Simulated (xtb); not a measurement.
xtb input (GFN2-xTB):

```bash
xtb mol.xyz --gfn 2 --sp --chrg 0 --uhf 2
```
mol.xyz:
```
15

C     -2.62117578     1.05090823     0.28303759
Si    -1.58644218    -0.41117431    -0.22670117
O     -0.00183731    -0.04852296    -0.00609514
Si     1.55735521    -0.54050002    -0.14032518
C      2.67893460     0.83088076     0.43375136
H     -2.37677342     1.92952066    -0.31709700
H     -3.68369104     0.83347420     0.14955717
H     -2.45497995     1.29828014     1.33329705
H     -1.93496124    -1.60231786     0.58783129
H     -1.82024230    -0.73951119    -1.65551018
H      1.76075330    -1.75697105     0.68589372
H      1.84260834    -0.88586947    -1.55571707
H      2.53732585     1.72880951    -0.17084168
H      3.72594469     0.52879274     0.35283021
H      2.47937864     1.08668274     1.47615293
```

End of the output:

```
         :::::::::::::::::::::::::::::::::::::::::::::::::::::
         ::                     SUMMARY                     ::
         :::::::::::::::::::::::::::::::::::::::::::::::::::::
         :: total energy             -16.780206016747 Eh    ::
         :: gradient norm              0.077551074250 Eh/a0 ::
         :: HOMO-LUMO gap              0.593110575454 eV    ::
         ::.................................................::
         :: SCC energy               -16.965892946288 Eh    ::
         :: -> isotropic ES            0.035474509794 Eh    ::
         :: -> anisotropic ES          0.008119752519 Eh    ::
         :: -> anisotropic XC         -0.003015837998 Eh    ::
         :: -> dispersion             -0.008543110994 Eh    ::
         :: repulsion energy           0.185686929541 Eh    ::
         :: add. restraining           0.000000000000 Eh    ::
         :: total charge              -0.000000000492 e     ::
         :::::::::::::::::::::::::::::::::::::::::::::::::::::

           -------------------------------------------------
          |                Property Printout                |
           -------------------------------------------------

    * Orbital Energies and Occupations

         #    Occupation            Energy/Eh            Energy/eV
      -------------------------------------------------------------
         1        2.0000           -0.7529858             -20.4898
       ...           ...                  ...                  ...
         5        2.0000           -0.5551966             -15.1077
         6        2.0000           -0.4856778             -13.2160
         7        2.0000           -0.4833976             -13.1539
         8        2.0000           -0.4771530             -12.9840
         9        2.0000           -0.4765057             -12.9664
        10        2.0000           -0.4698017             -12.7840
        11        2.0000           -0.4691331             -12.7658
        12        2.0000           -0.4659450             -12.6790
        13        2.0000           -0.4111657             -11.1884
        14        1.9987           -0.4050308             -11.0214
        15        1.8804           -0.4006190             -10.9014
        16        1.1209           -0.3968373             -10.7985
        17        1.0000           -0.1678227              -4.5667 (HOMO)
        18        0.0000           -0.1460262              -3.9736 (LUMO)
        19                         -0.1365636              -3.7161
        20                         -0.1259638              -3.4276
        21                         -0.1168536              -3.1797
        22                         -0.0999210              -2.7190
        23                         -0.0294322              -0.8009
        24                         -0.0117186              -0.3189
        25                          0.0562882               1.5317
        26                          0.0575695               1.5665
        27                          0.1505909               4.0978
        28                          0.1624156               4.4196
       ...                                ...                  ...
        40                          0.8588742              23.3712
      -------------------------------------------------------------
                  HL-Gap            0.0217964 Eh            0.5931 eV
             Fermi-level           -0.2778234 Eh           -7.5600 eV

     #   Z          covCN         q      C6AA      α(0)
     1   6 C        3.652    -0.151    23.762     7.000
     2  14 Si       3.547     0.409   101.399    19.400
     3   8 O        1.539    -0.405    21.037     6.187
     4  14 Si       3.547     0.409   101.399    19.400
     5   6 C        3.652    -0.151    23.762     7.000
     6   1 H        0.924     0.033     2.550     2.497
     7   1 H        0.924     0.019     2.745     2.591
     8   1 H        0.924     0.033     2.547     2.496
     9   1 H        0.912    -0.070     4.612     3.359
    10   1 H        0.912    -0.071     4.649     3.373
    11   1 H        0.912    -0.070     4.612     3.359
    12   1 H        0.912    -0.071     4.649     3.373
    13   1 H        0.924     0.033     2.549     2.497
    14   1 H        0.924     0.019     2.745     2.591
    15   1 H        0.924     0.033     2.548     2.496

 Mol. C6AA /au·bohr⁶  :       2734.320913
 Mol. C8AA /au·bohr⁸  :      92405.160254
 Mol. α(0) /au        :         87.620604

Wiberg/Mayer (AO) data.
largest (>0.10) Wiberg bond orders for each atom

 ---------------------------------------------------------------------------
     #   Z sym  total        # sym  WBO       # sym  WBO       # sym  WBO
 ---------------------------------------------------------------------------
     1   6 C    3.832 --     7 H    1.007     6 H    0.997     8 H    0.997
                             2 Si   0.667
     2  14 Si   3.827 --     3 O    1.074    10 H    0.803     9 H    0.802
                             1 C    0.667     4 Si   0.429
     3   8 O    2.371 --     4 Si   1.074     2 Si   1.074
     4  14 Si   3.827 --     3 O    1.074    12 H    0.803    11 H    0.802
                             5 C    0.667     2 Si   0.429
     5   6 C    3.832 --    14 H    1.007    13 H    0.997    15 H    0.997
                             4 Si   0.667
     6   1 H    0.997 --     1 C    0.997
     7   1 H    0.995 --     1 C    1.007
     8   1 H    0.997 --     1 C    0.997
     9   1 H    0.947 --     2 Si   0.802
    10   1 H    0.947 --     2 Si   0.803
    11   1 H    0.947 --     4 Si   0.802
Note: The following floating-point exceptions are signalling: IEEE_UNDERFLOW_FLAG IEEE_DENORMAL
normal termination of xtb
    12   1 H    0.947 --     4 Si   0.803
    13   1 H    0.997 --     5 C    0.997
    14   1 H    0.995 --     5 C    1.007
    15   1 H    0.997 --     5 C    0.997
 ---------------------------------------------------------------------------

Topologies differ in total number of bonds
Writing topology from bond orders to xtbtopo.mol

molecular dipole:
                 x           y           z       tot (Debye)
 q only:       -0.005      -0.152      -0.058
   full:        0.020       0.667       0.256       1.818
molecular quadrupole (traceless):
                xx          xy          yy          xz          yz          zz
 q only:        1.942      -0.118      -0.814       0.091       0.110      -1.128
  q+dip:       -1.488       0.075      -0.126      -0.110      -0.809       1.613
   full:        0.294      -0.011       0.489       0.064       0.501      -0.783

           -------------------------------------------------
          | TOTAL ENERGY              -16.780206016747 Eh   |
          | GRADIENT NORM               0.077551074250 Eh/α |
          | HOMO-LUMO GAP               0.593110575454 eV   |
           -------------------------------------------------

------------------------------------------------------------------------
------------------------------------------------------------------------
 total:
 SCF:
```
